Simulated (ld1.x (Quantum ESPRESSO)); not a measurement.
LDA (PZ) TM semilocal dataset for U (Z = 92), scalar-relativistic all-electron reference.

ld1.x (Quantum ESPRESSO) 7.5 was run on this input:

```
&input
   title='U', zed=92., rel=1, dft='PZ', iswitch=3,
   config='[Rn] 5f3 6d1 7s1.75 7p0.25',
   nld=4, rlderiv=3.10, eminld=-6.0, emaxld=5.0, deld=0.02
 /
 &inputp
   pseudotype=1, tm=.true., lloc=1,
   nlcc=.false.,
   file_pseudopw='U.pp', file_wfcaegen='ae.wfc', file_wfcncgen='nc.wfc'
 /
4
6S  1  0   2.00   0.00  1.40  1.40  0.0
6D  3  2   1.00   0.00  2.85  2.85  0.0
5F  4  3   3.00   0.00  1.15  1.15  0.0
6P  2  1   6.00   0.00  2.25  2.25  0.0
 &test
   configts(1)='5f3 6s2 6p6 6d1 7s1.75 7p0.25'
 /
```

Command:

```bash
ld1.x < U.in > U.out
```

The program printed (shortened: banner, matrices, multipoles, cross overlaps and the repeated all-electron block are left out):

```
[... start of the log left out ...]
     Computing logarithmic derivative in   3.10956
     Computing the partial wave expansion
     R is outside the sphere for l=    0 j= 0.00
       no projector for channel:   1
     R is outside the sphere for l=    2 j= 0.00
     R is outside the sphere for l=    3 j= 0.00

     ---------------------- Testing the pseudopotential ----------------------

     U
     scalar relativistic calculation

     atomic number is 92.00   valence charge is 14.00
     dft =PZ   lsd =0 sic =0 latt =0  beta=0.20 tr2=1.0E-14
     mesh =1291 r(mesh) =  99.80432 xmin = -7.00 dx = 0.01250

     n l     nl             e AE (Ry)        e PS (Ry)    De AE-PS (Ry)
     4 3     5F   1( 3.00)       -0.28242       -0.00000       -0.28242  !
     1 0     6S   1( 2.00)       -3.56108       -0.24008       -3.32100  !
     2 1     6P   1( 6.00)       -1.74412       -0.00000       -1.74412  !
     3 2     6D   1( 1.00)       -0.20294       -0.00002       -0.20292  !
     2 0     7S   1( 1.75)       -0.34095       -0.00003       -0.34092  !
     3 1     7P   1( 0.25)       -0.10406       -0.05276       -0.05130  !

     eps = 8.2E-03  iter =201

     Etot =  -55930.162962 Ry,  -27965.081481 Ha, -760968.633586 eV
     Etotps =   -25.470819 Ry,     -12.735409 Ha,    -346.548146 eV

     Ekin =      53.305861 Ry,      26.652931 Ha,     725.263192 eV
     Encl =     -95.736002 Ry,     -47.868001 Ha,   -1302.554662 eV
     Ehrt =      26.590719 Ry,      13.295359 Ha,     361.785161 eV
     Ecxc =      -5.304580 Ry,      -2.652290 Ha,     -72.172492 eV
     Epseu=      -4.326817 Ry,      -2.163409 Ha,     -58.869345 eV

     ---------------------- End of pseudopotential test ----------------------
```

The run took about 2 s on one core of a shared server CPU.
